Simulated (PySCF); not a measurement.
C$_{3}$F$_{5}$ (SMILES F[C](F)C(F)=C(F)F), doublet (typed; the unrestricted solution is spin-contaminated), at a GFN2-xTB geometry. Base run: PySCF with CCSD/STO-3G.

The PySCF input:
```python
from pyscf import gto, scf, cc

mol = gto.Mole()
mol.atom = '''
    F     2.31105681   -0.60630354    0.44802213
    C     1.21661307   -0.19266073   -0.15737279
    F     1.43520919    0.16637079   -1.40914534
    C    -0.02232275   -0.14002458    0.44908467
    F    -0.08594854   -0.53913187    1.72909540
    C    -1.20234980    0.28213038   -0.12957288
    F    -1.29668040    0.70258278   -1.37774912
    F    -2.35826408    0.31018513    0.50168426
'''
mol.basis = 'sto-3g'
mol.spin = 1
mol.verbose = 4
mol.build()

mf = scf.UHF(mol)
mf.kernel()

mycc = cc.CCSD(mf)
mycc.kernel()
print('E(CCSD) = %.10f' % mycc.e_tot)
```

Each row names what was changed in the base input (with any setting that the change needs).

```tsv
change	ΔE vs base (mEh)	MP2 correlation (Eh)	CC correlation without the perturbative part (Eh)	basis functions
base	0.000	-0.20870	-0.27266	40
cc.conv_tol = 1e-5	0.000	-0.20870	-0.27266	40
cc.diis_space = 3	0.000	-0.20870	-0.27266	40
cc.level_shift = 0.2	0.000	-0.20870	-0.27266	40
frozen = 9	11.690	-0.19921	-0.26097	40
cc.diis_space = 10	0.000	-0.20870	-0.27266	40
frozen = 7	0.791	-0.20778	-0.27187	40
cc.iterative_damping = 0.8	0.000	-0.20870	-0.27266	40
density fitting = JK and correlation	-0.679	-0.20869	-0.27265	40
cc.direct = True	0.000	-0.20870	-0.27266	40
```

Open shells are given as the SCF converged; they aren't shown to be the lowest states, and a large step between rows can be another state.
